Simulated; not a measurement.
Program: an electronic-structure code. Geometries: PBE0-D4/def2-TZVP. ΔE: electronic, gas phase. CCSD(T)/CBS is the MP2 limit (def2-TZVPP, def2-QZVPP) plus CCSD(T) − MP2 in def2-TZVPP, frozen cores. DFT in def2-TZVPP. B3LYP here is the variant with VWN-RPA as its local correlation; programs differ in this. For Br, Ge outer-core shells are correlated without core-valence functions, which leaves a few kJ/mol of doubt a bond. Scalar relativity is left out up to krypton. Each species was taken in one conformer, which may not be the lowest.

Consider the ligand exchange at a B–O bond: `BO[SiH2][GeH3]` + `OC[SiH2]Br` → `BOC[SiH2]Br` + `O[SiH2][GeH3]`.

```csv
level,ΔE (kcal/mol),difference from CCSD(T)/CBS
PBE-D4,-1.6,0.1
r2SCAN-D4,-1.6,0.1
PBE0-D4,-1.4,0.3
B3LYP-D4,-1.8,-0.1
B2PLYP,-1.9,-0.2
r2SCAN,-1.5,0.2
PBE0,-1.4,0.3
B3LYP,-1.8,-0.1
HF/def2-TZVPP,-1.3,0.4
MP2/def2-TZVPP,-2.0,-0.3
SCS-MP2/def2-TZVPP,-1.8,-0.1
HF/def2-QZVPP,-1.3,0.4
MP2/def2-QZVPP,-1.9,-0.2
SCS-MP2/def2-QZVPP,-1.8,-0.1
HF/CBS(def2),-1.3,0.4
CCSD/CBS(def2),-1.7,0.0
CCSD(T)/CBS,-1.7,0
```

Largest T1 diagnostic among the species: 0.013.

CCSD(T)/CBS has its own doubt, a few kJ/mol and more with outer-core shells, so smaller differences from it don't rank the levels.

Wall times of runs on species here (9 to 11 atoms): PBE-D4/def2-TZVPP single point (4 runs), 1.1 to 4.6 s each; PBE0-D4/def2-TZVP vibrational analysis (2 runs), 97 s to 3.3 min each. They ran on 2 to 4 threads of AMD EPYC 9R45 or Arm Neoverse V1 (where recorded). Some hosts were shared, so the times are rough. The program was a development build.
